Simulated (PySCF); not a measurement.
**Ga2PH9N2**

Ga2PH9N2 is a small molecule, neutral, singlet. The structure, one conformer, was relaxed in the gas phase by PBE0-D3(BJ)/def2-SVP. No frequency run checks that it is a minimum.

SMILES: [PH2][GaH-]1[NH2+][GaH2-][NH2+]1

```xyz
14

N     0.245   -1.475   -0.520
Ga   -0.971   -0.260   -1.581
N    -0.122    1.260   -0.557
Ga    1.042    0.038    0.551
P     0.249   -0.161    2.743
H    -0.238   -2.174    0.044
H     0.925   -1.982   -1.087
H    -0.494   -0.217   -3.076
H    -2.452   -0.449   -1.094
H    -0.778    1.810   -0.004
H     0.396    1.921   -1.137
H     2.557    0.238    0.188
H    -1.066    0.298    2.413
H     0.700    1.138    3.133
```
(Å; atoms numbered from 1)

Shieldings: GIAO PBE0/pcSseg-1. Shifts are against computed references at the same level: H TMS (σ 31.27 ppm). Core levels by delta-SCF with SCAN, pcX-2 on the ionised atom and pcseg-1 elsewhere, spin-free X2C (2p3/2 is the spin-free 2p value less a third of a first-order spin-orbit splitting); from the vacuum level, for chosen atoms.

**Question.** Give the NMR and core-level values of the distinct atoms.

**Answer.** 
```csv
atoms,bonded to,σ (ppm),δ (ppm),core level (eV)
N1,2 Ga + 2 H,235.6,-,1s 404.99
Ga2,2 N + 2 H,1483.0,-,-
N3,2 Ga + 2 H,228.7,-,1s 404.95
Ga4,2 N + 1 P + 1 H,1419.5,-,-
P5,1 Ga + 2 H,607.7,-,2p3/2 135.66
H6,1 N,30.49,0.78,-
H7,1 N,30.17,1.10,-
H8,1 Ga,26.65,4.61,-
H9,1 Ga,26.63,4.63,-
H10,1 N,30.64,0.63,-
H11,1 N,30.03,1.24,-
H12,1 Ga,26.29,4.98,-
H13,1 P,30.24,1.02,-
H14,1 P,30.13,1.13,-
```

Values are those of this one static structure; atoms that internal rotation interchanges would show their mean in an NMR spectrum.

**Question.** By CAM-B3LYP/def2-SVPD (TDDFT singlets, Tamm-Dancoff triplets, ionisation by delta-SCF), where does absorption start, and what does vertical ionisation take?

**Answer.** The lowest singlet lies at 5.86 eV (f 0.014), the strongest of the first 6 at 7.04 eV (f 0.232), the lowest triplet at 5.36 eV; vertical ionisation takes 8.90 eV.

Shieldings and excitations lack spin-orbit coupling, which matters at and next to atoms heavier than Zn.

Run times: 3 timed runs behind this (inputs of 14 atoms) took 29 s to 1.7 min of wall time each, on one thread of Arm Neoverse V2. Of these: PBE0/pcSseg-1 NMR shielding, 29 s; TDDFT CAM-B3LYP/def2-SVPD, 1.7 min. This isn't a like-for-like benchmark. The hosts were shared, so the times are rough.
